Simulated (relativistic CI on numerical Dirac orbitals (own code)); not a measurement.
**Pa4+: computed level list**

Method of calculation: Dirac-Coulomb-Breit CI, separate exchange-only KLI orbitals for each configuration, QED by a radiative potential, valence Slater integrals scaled by 0.8 (own radial code, finite nucleus).

CI space (outside the closed core [Rn]): 5f.

The lowest level is 5f ²F°5/2, with 100 % of that term; Hund's rules for 5f give ²F° with J = 5/2, in agreement.

| No. | Configuration | Term | J | E (eV) | % | Landé g | Lifetime (s) |
| --- | --- | --- | --- | --- | --- | --- | --- |
| 1 | 5f | ²F° | 5/2 | 0.0000 | 100 | 0.856 |  |
| 2 | 5f | ²F° | 7/2 | 0.6820 | 100 | 1.143 | 5.20e-01 |

Energies count from the lowest computed level; ° marks odd parity; lifetimes are radiative, by E1, M1, E2, M2 decay to levels of this space only.

The mean weight of the leading LS term, summed over parents, in these 2 levels is 100 %, and that of the leading jj configuration (from the same eigenvectors) 100 %.

One configuration and one scale for all Slater integrals: terms of lower spin can come out thousands of cm⁻¹ low, and their order can be wrong.

The calculation behind this took 0.38 s of wall time on one thread (processor not recorded).
